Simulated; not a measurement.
Tb3+, 62 electrons, occupied as [Xe] 4f8.

Method: scalar-relativistic Kohn-Sham, r2SCAN, spin-polarised, spherical densities, finite nucleus; open shells are filled with parallel spins first (spin-orbit coupling, left out, can overturn this in heavy ions); meta-GGA in the generalised Kohn-Sham scheme; Fermi nuclear charge, rms radius 5.06 fm; computed with a radial shooting solver on a logarithmic mesh with Libxc functionals.

Energy parts (hartree):
total: -11708.0081
kinetic: 12600.3650
electron-nucleus: -28540.2105
Hartree: 4487.5795
exchange-correlation: -255.7421

Orbitals (lengths in bohr, moments of r in powers of bohr):
orbital  occ.  eigenvalue (hartree)      <r^2>
1s up       1             -1909.509  0.0006318
1s down     1             -1909.509  0.0006318
2s up       1             -318.3151   0.009886
2s down     1             -318.3154   0.009886
2p up       3             -282.8586   0.007991
2p down     3             -282.8583   0.007990
3s up       1             -71.87860    0.06535
3s down     1             -71.76679    0.06522
3p up       3             -60.88729    0.06566
3p down     3             -60.77540    0.06550
3d up       5             -46.55007    0.05518
3d down     5             -46.46345    0.05500
4s up       1             -15.43847     0.3305
4s down     1             -15.18107     0.3305
4p up       3             -11.79782     0.3731
4p down     3             -11.54022     0.3733
4d up       5              -6.77933     0.4481
4d down     5              -6.52091     0.4503
4f up       7              -1.33617     0.8462
4f down     1              -1.10251     0.9590
5s up       1              -2.90885      1.873
5s down     1              -2.79038      1.956
5p up       3              -2.00190      2.488
5p down     3              -1.91917      2.609
5d up       0              -0.90423      4.956
5d down     0              -0.85952      5.211
6s up       0              -0.79617      10.64
6s down     0              -0.75980      11.24

The highest occupied level is 4f down at -30.001 eV. The density falls to 0.001 e/bohr^3 at r = 3.20 bohr. For comparison, the ionisation energy in NIST's Atomic Spectra Database is 39.33 eV (semi-empirical). In exact Kohn-Sham theory the highest level is minus the ionisation energy, but local and semilocal functionals leave it too shallow, through self-interaction and a potential that decays too fast; potentials with the right tail come closer.

The calculation behind this took 0.31 s of wall time on one thread (processor not recorded).
